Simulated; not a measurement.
BF, SMILES `[B]F` (lower singlet) (charge 0, multiplicity 1). This singlet lies 3.62 eV below the relaxed triplet at the level composite: frozen-core CCSD(T) with HF/cc-pV5Z and the correlation energy extrapolated as X^-3 from cc-pVQZ and cc-pV5Z, plus CCSDT(Q) minus CCSD(T) in cc-pVTZ.

Cartesian coordinates (Å):
SMILES: [B]F
```xyz
2

B      0.6325     0.0000     0.0000
F     -0.6325     0.0000     0.0000
```
Charge 0, spin multiplicity 1.

Task: Give the natural occupations of the active orbitals, the CASSCF energy and the corrected energy for frozen-core SC-NEVPT2@CASSCF(2e,2o)/cc-pVTZ // B3LYP-D3(BJ)/def2-TZVP.

Result: 
The natural occupations is 1.93, 0.07 and the CASSCF energy comes out as -124.1752 Ha. The corrected energy is -124.4775 Ha.
